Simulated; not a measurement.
Basis sets compared for ReO3(vinyl) (C₂H₃O₃Re). Charge 0, multiplicity 1. Geometry r2SCAN-D4/def2-SVP. The program on 4 threads of Intel Xeon 6975P-C on a shared host; times are rough, and most runs start from earlier orbitals.

```csv
atom,x (Å),y (Å),z (Å)
Re1,-0.229,1.288,0.497
O2,-1.746,1.949,0.057
O3,-0.200,0.713,2.108
O4,1.050,2.376,0.162
C5,0.066,-0.343,-0.709
C6,0.276,-1.585,-0.236
H7,0.051,-0.160,-1.794
H8,0.298,-1.808,0.836
H9,0.434,-2.428,-0.920
```

In the def2 sets Re takes a core potential; there is no spin–orbit coupling.

Binding counts from free atoms (Re sextet, O triplet, C triplet, H doublet) in the same basis, without a counterpoise term.

| level | functions | energy (Eh) | HOMO (eV) | LUMO (eV) | binding per atom (eV) | wall time |
| --- | --- | --- | --- | --- | --- | --- |
| PBE-D4/def2-SVP | 117 | -381.5818 | -7.87 | -3.97 | 4.96 | 0.6 s |
| PBE-D4/def2-TZVP | 213 | -381.9625 | -7.91 | -4.04 | 4.95 | 1 s |
| r2SCAN-D4/def2-TZVP | 213 | -382.1143 | -8.19 | -4.04 | 4.71 | 1.7 s |
| PBE0-D4/def2-SVP | 117 | -381.4702 | -9.16 | -3.33 | 4.57 | 0.7 s |
| PBE0-D4/def2-TZVP | 213 | -381.8551 | -9.12 | -3.34 | 4.59 | 1.5 s |

(1) Estimate the rows for PBE-D4/def2-TZVPD, r2SCAN-D4/def2-TZVPD, PBE0-D4/def2-TZVPD.

Results:

(1) 
| level | functions | energy (Eh) | HOMO (eV) | LUMO (eV) | binding per atom (eV) | wall time |
| --- | --- | --- | --- | --- | --- | --- |
| PBE-D4/def2-TZVPD | 264 | -381.9653 | -7.93 | -4.08 | 4.95 | 1.4 s |
| r2SCAN-D4/def2-TZVPD | 264 | -382.1170 | -8.19 | -4.05 | 4.71 | 2.5 s |
| PBE0-D4/def2-TZVPD | 264 | -381.8578 | -9.13 | -3.36 | 4.59 | 2 s |
